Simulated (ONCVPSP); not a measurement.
Pseudopotential generation for La: ONCV, LDA (Perdew-Wang 92), scalar-relativistic.

Input for ONCVPSP 4.0.1:

```
# ATOM AND REFERENCE CONFIGURATION
# atsym  z   nc   nv     iexc    psfile
  La 57.00    9    4  -001012      upf
#
#   n    l    f
    1    0    2.00
    2    0    2.00
    2    1    6.00
    3    0    2.00
    3    1    6.00
    3    2   10.00
    4    0    2.00
    4    1    6.00
    4    2   10.00
    5    0    2.00
    5    1    6.00
    5    2    1.00
    6    0    1.00
#
# PSEUDOPOTENTIAL AND OPTIMIZATION
# lmax
    3
#
#   l,   rc,      ep,       ncon, nbas, qcut
    0    2.65    0.00    5    9    5.10
    1    3.00    0.00    4    8    5.20
    2    2.65    0.00    5    9    3.50
    3    2.75    0.11    4    8    4.00
#
# LOCAL POTENTIAL
# lloc, lpopt,  rc(5),   dvloc0
    2    5    2.65    0.00
#
# VANDERBILT-KLEINMAN-BYLANDER PROJECTORs
# l, nproj, debl
    0    2    2.10
    1    3    3.50
    2    0    0.80
    3    2    2.20
#
# MODEL CORE CHARGE
# icmod, fcfact, rcfact
    2    0.50    1.10
#
# LOG DERIVATIVE ANALYSIS
# epsh1, epsh2, depsh
   -3.00    5.00    0.02
#
# OUTPUT GRID
# rlmax, drl
    6.00    0.01
#
# TEST CONFIGURATIONS
# ncnf
    4
# nvcnf
#   n    l    f
    4
    5    0    2.00
    5    1    6.00
    5    2    1.00
    6    0    2.00
#
    4
    5    0    2.00
    5    1    6.00
    5    2    1.00
    6    0    0.00
#
    4
    5    0    2.00
    5    1    6.00
    5    2    0.00
    6    0    0.00
#
    4
    5    0    1.00
    5    1    6.00
    5    2    1.00
    6    0    2.00
#
```

Command:

```bash
oncvpsp.x < La.dat > La.out
```

Resulting log (shortened: citation, most of the input echo, consistency checks and plot data are left out):

```
ONCVPSP  (Optimized Norm-Conservinng Vanderbilt PSeudopotential)
scalar-relativistic version 4.0.1

#   n    l    f        energy (Ha)
    1    0    2.00    -1.4228657E+03
    2    0    2.00    -2.2672973E+02
    2    1    6.00    -2.0333400E+02
    3    0    2.00    -4.8649895E+01
    3    1    6.00    -4.1178371E+01
    3    2   10.00    -3.0414827E+01
    4    0    2.00    -9.9854835E+00
    4    1    6.00    -7.5535178E+00
    4    2   10.00    -4.0336948E+00
    5    0    2.00    -1.6523449E+00
    5    1    6.00    -1.0414999E+00
    5    2    1.00    -3.1919522E-01
    6    0    1.00    -3.1597326E-01

Reference configufation results
  iterations    24
  all-electron total energy (Ha)   -8.48664609D+03

Begin loop to  construct optimized pseudo wave functions
and semi-local pseudopoentials for all angular momenta

Calculating optimized projector #   1

 for l=   0

    Fraction of norm inside rc  0.969412
    Optimizing pswf for qcut=   5.10 a_B^-1,  ecut=  13.02 Ha
    Residual kinetic energy error=  3.66D-06 Ha

    Energy error per electron        Cutoff
         Ha          eV             Ha
         0.01000     0.27211        6.72
         0.00100     0.02721        9.05
         0.00010     0.00272       10.75
         0.00001     0.00027       12.24

Calculating optimized projector #   2

 for l=   0

    Fraction of norm inside rc  0.120000
    Optimizing pswf for qcut=   5.10 a_B^-1,  ecut=  13.02 Ha
    Residual kinetic energy error=  3.42D-06 Ha

    Energy error per electron        Cutoff
         Ha          eV             Ha
         0.01000     0.27211        5.43
         0.00100     0.02721        8.50
         0.00010     0.00272       10.54
         0.00001     0.00027       12.22

WARNING wellstate: moderately localized bound state found for n= 6 l=  1
WARNING scattering state with energy  0.05000000
WARNING will be used for the first projector

   Wellstate for l =  1  n =  7
     eigenvalue =   0.0500
     asymptotic potential =   0.5500
     half-point radius = 11.6404

   Wellstate for l =  1  n =  9
     eigenvalue =   3.5500
     asymptotic potential =   4.0500
     half-point radius =  4.8378

Calculating optimized projector #   1

 for l=   1

    Fraction of norm inside rc  0.957187
    Optimizing pswf for qcut=   5.19 a_B^-1,  ecut=  13.49 Ha
    Residual kinetic energy error=  5.60D-09 Ha

    Energy error per electron        Cutoff
         Ha          eV             Ha
         0.01000     0.27211        3.88
         0.00100     0.02721        5.14
         0.00010     0.00272        6.28
         0.00001     0.00027        7.21

Calculating optimized projector #   2

 for l=   1

    Fraction of norm inside rc  0.081058
    Optimizing pswf for qcut=   5.19 a_B^-1,  ecut=  13.49 Ha
    Residual kinetic energy error=  4.62D-08 Ha

    Energy error per electron        Cutoff
         Ha          eV             Ha
         0.01000     0.27211        3.00
         0.00100     0.02721        4.28
         0.00010     0.00272        5.62
         0.00001     0.00027        9.49

Calculating optimized projector #   3

 for l=   1

    Fraction of norm inside rc  0.149300
    Optimizing pswf for qcut=   5.19 a_B^-1,  ecut=  13.49 Ha
    Residual kinetic energy error=  9.79D-05 Ha

    Energy error per electron        Cutoff
         Ha          eV             Ha
         0.01000     0.27211        7.20
         0.00100     0.02721        9.51
         0.00010     0.00272       13.64
         0.00001     0.00027       33.42

Calculating optimized projector #   1

 for l=   2

    Fraction of norm inside rc  0.525664
    Optimizing pswf for qcut=   3.50 a_B^-1,  ecut=   6.11 Ha
    Residual kinetic energy error=  5.51D-04 Ha

    Energy error per electron        Cutoff
         Ha          eV             Ha
         0.01000     0.27211        4.17
         0.00100     0.02721        5.71
         0.00010     0.00272        9.96
         0.00001     0.00027       30.61

WARNING wellstate: localized bound state found for n= 4 l= 3
WARNING this state with energy -0.38530885
WARNING will be used for the first projector

   Wellstate for l =  3  n =  7
     eigenvalue =   1.8147
     asymptotic potential =   2.3147
     half-point radius =  5.1386

Calculating optimized projector #   1

 for l=   3

    Fraction of norm inside rc  0.969517
    Optimizing pswf for qcut=   4.00 a_B^-1,  ecut=   7.98 Ha
    Residual kinetic energy error=  1.11D-01 Ha

    Energy error per electron        Cutoff
         Ha          eV             Ha
         0.01000     0.27211       30.81
         0.00100     0.02721       37.40
         0.00010     0.00272       49.55
         0.00001     0.00027       81.35

Calculating optimized projector #   2

 for l=   3

    Fraction of norm inside rc  0.201060
    Optimizing pswf for qcut=   4.00 a_B^-1,  ecut=   7.98 Ha
    Residual kinetic energy error=  6.81D-01 Ha

    Energy error per electron        Cutoff
         Ha          eV             Ha
         0.01000     0.27211       41.90
         0.00100     0.02721       48.16
         0.00010     0.00272       63.89
         0.00001     0.00027       98.11

Construct Vanderbilt / Kleinmman-Bylander projectors

B matrix Hermiticity error, ll=   0
   1   2    1.0160E-04

  Orthonormal projector coefficients  2.9119E+00 -2.1053E-01

B matrix Hermiticity error, ll=   1
   1   2   -5.2330E-05
   1   3   -3.0321E-04
   2   3   -8.2465E-05

  Orthonormal projector coefficients  1.7262E+00  2.5824E-01 -1.4515E-01

B matrix Hermiticity error, ll=   3
   1   2    1.9308E-04

  Orthonormal projector coefficients -6.5395E+00 -3.1570E+00

Model core correction analysis
  based on d2Exc/dn_idn_j

d2excae - all-electron derivatives

   -2.348125D-02   -2.093109D-02   -1.027114D-02   -2.637957D-03
   -2.093112D-02   -2.091447D-02   -1.358005D-02   -4.329090D-03
   -1.027102D-02   -1.357959D-02   -1.881128D-02   -1.647162D-02
   -2.637722D-03   -4.327842D-03   -1.645757D-02   -3.023408D-02

d2excps - pseudofunction derivatives with no core correction

   -3.316381D-02   -2.764391D-02   -1.209967D-02   -3.829584D-03
   -2.764461D-02   -2.529457D-02   -1.480577D-02   -5.159600D-03
   -1.209980D-02   -1.480540D-02   -1.953179D-02   -1.663164D-02
   -3.829576D-03   -5.158415D-03   -1.661759D-02   -3.039164D-02

rms 2nd derivative error    3.687636E-03

amplitude prefactor, scale prefactor
   17.9410    1.0897

d2excps - pseudofunction derivatives with core correction

   -2.270447D-02   -2.069859D-02   -1.085738D-02   -2.575231D-03
   -2.069859D-02   -2.052610D-02   -1.388734D-02   -4.353965D-03
   -1.085725D-02   -1.388686D-02   -1.930329D-02   -1.650729D-02
   -2.574982D-03   -4.352713D-03   -1.649324D-02   -3.023142D-02

rms 2nd derivative error    3.528695E-04

Pseudoatom total energy  -31.989145

Diagnostic tests using Vanderbilt-Kleinman-Bylander pseudopotentials
  1 or more projectors used as specified by nproj input data

   l    rcore       rmatch      e in        delta e   norm test  slope test

   0   2.6597111   2.7404657  -1.6523449   0.0000004   1.0001185   1.0001114
   0   2.6597111   2.7404657  -0.3159733   0.0000008   1.0000169   1.0000140

   1   3.0157273   3.1072913  -1.0414999   0.0000002   1.0000774   1.0000762
   1   3.0157273   3.1072913   0.0500000   0.0000034   1.0000826   1.0000826
   1   3.0157273   3.1072913   3.5500000   0.0000685   1.0001673   1.0001673

   2   2.6597111   2.7404657  -0.3191952  -0.0000000   1.0000006   1.0000029

   3   2.7569085   2.8406142  -0.3853088  -0.0000003   1.0001661   1.0001701
   3   2.7569085   2.8406142   1.8146911   0.0000002   1.0000917   1.0000917

 Testing for bound ghosts
   n   l    E NL Schr. Eq   E Basis Diag.   E Cutoff

   1   0       -1.652345       -1.652344     49.68
   2   0       -0.315972       -0.310062     49.68

   2   1       -1.041500       -1.041500     43.70

   4   3       -0.385309       -0.385176     51.32

 Testing for highly-localized positive-energy ghosts
       l    <radius>/rc     E Basis Diag.   E Cutoff

Test configuration 0

   n   l     f        eae           eps        diff
   1   0  2.0000-1422.86569112
   2   0  2.0000 -226.72973320
   2   1  6.0000 -203.33400137
   3   0  2.0000  -48.64989461
   3   1  6.0000  -41.17837119
   3   2 10.0000  -30.41482674
   4   0  2.0000   -9.98548351
   4   1  6.0000   -7.55351775
   4   2 10.0000   -4.03369482
   5   0  2.0000   -1.65234494   -1.65234459    3.53D-07
   5   1  6.0000   -1.04149987   -1.04149971    1.58D-07
   5   2  1.0000   -0.31919522   -0.31919526   -4.64D-08
   6   0  1.0000   -0.31597326   -0.31597241    8.47D-07

    Total energies and differences
      AE_ref= -8.48664609D+03  AE_tst= -8.48664609D+03  dif=  0.00D+00
      PS_ref= -3.19891451D+01  PS_tst= -3.19891451D+01  dif= -1.60D-13
      PSP excitation error=  1.60D-13

Test configuration 1

   n   l     f        eae           eps        diff
   1   0  2.0000-1422.64643544
   2   0  2.0000 -226.51120768
   2   1  6.0000 -203.11544790
   3   0  2.0000  -48.43135200
   3   1  6.0000  -40.95983079
   3   2 10.0000  -30.19632039
   4   0  2.0000   -9.76725850
   4   1  6.0000   -7.33535285
   4   2 10.0000   -3.81567824
   5   0  2.0000   -1.43585263   -1.43552528    3.27D-04
   5   1  6.0000   -0.82606748   -0.82592475    1.43D-04
   5   2  1.0000   -0.11774910   -0.11782893   -7.98D-05
   6   0  2.0000   -0.14012889   -0.14010828    2.06D-05

    Total energies and differences
      AE_ref= -8.48664609D+03  AE_tst= -8.48687239D+03  dif= -2.26D-01
      PS_ref= -3.19891451D+01  PS_tst= -3.22154606D+01  dif= -2.26D-01
      PSP excitation error=  2.08D-05

Test configuration 2

   n   l     f        eae           eps        diff
   1   0  2.0000-1423.12150681
   2   0  2.0000 -226.98449217
   2   1  6.0000 -203.58879519
   3   0  2.0000  -48.90456942
   3   1  6.0000  -41.43304208
   3   2 10.0000  -30.66946812
   4   0  2.0000  -10.23942018
   4   1  6.0000   -7.80733226
   4   2 10.0000   -4.28722561
   5   0  2.0000   -1.90249656   -1.90298145   -4.85D-04
   5   1  6.0000   -1.28919513   -1.28942628   -2.31D-04
   5   2  1.0000   -0.54617295   -0.54603141    1.42D-04

    Total energies and differences
      AE_ref= -8.48664609D+03  AE_tst= -8.48623645D+03  dif=  4.10D-01
      PS_ref= -3.19891451D+01  PS_tst= -3.15794174D+01  dif=  4.10D-01
      PSP excitation error= -8.70D-05

Test configuration 3

   n   l     f        eae           eps        diff
   1   0  2.0000-1423.51350775
   2   0  2.0000 -227.38042254
   2   1  6.0000 -203.98447039
   3   0  2.0000  -49.29823269
   3   1  6.0000  -41.82670350
   3   2 10.0000  -31.06370513
   4   0  2.0000  -10.62917085
   4   1  6.0000   -8.19667174
   4   2 10.0000   -4.67584878
   5   0  2.0000   -2.27507745   -2.27326930    1.81D-03
   5   1  6.0000   -1.65059534   -1.64975114    8.44D-04

    Total energies and differences
      AE_ref= -8.48664609D+03  AE_tst= -8.48553467D+03  dif=  1.11D+00
      PS_ref= -3.19891451D+01  PS_tst= -3.08779717D+01  dif=  1.11D+00
      PSP excitation error=  2.49D-04

Test configuration 4

   n   l     f        eae           eps        diff
   1   0  2.0000-1423.11353442
   2   0  2.0000 -226.97221588
   2   1  6.0000 -203.57664912
   3   0  2.0000  -48.89058413
   3   1  6.0000  -41.41904022
   3   2 10.0000  -30.65557614
   4   0  2.0000  -10.21846735
   4   1  6.0000   -7.78521191
   4   2 10.0000   -4.26204534
   5   0  1.0000   -1.82407042   -1.82837724   -4.31D-03
   5   1  6.0000   -1.19261693   -1.19639066   -3.77D-03
   5   2  1.0000   -0.41429783   -0.41250655    1.79D-03
   6   0  2.0000   -0.36312939   -0.36348094   -3.52D-04

    Total energies and differences
      AE_ref= -8.48664609D+03  AE_tst= -8.48524781D+03  dif=  1.40D+00
      PS_ref= -3.19891451D+01  PS_tst= -3.05885371D+01  dif=  1.40D+00
      PSP excitation error= -2.33D-03
```

The run took about 6.2 s on one core of a shared server CPU.
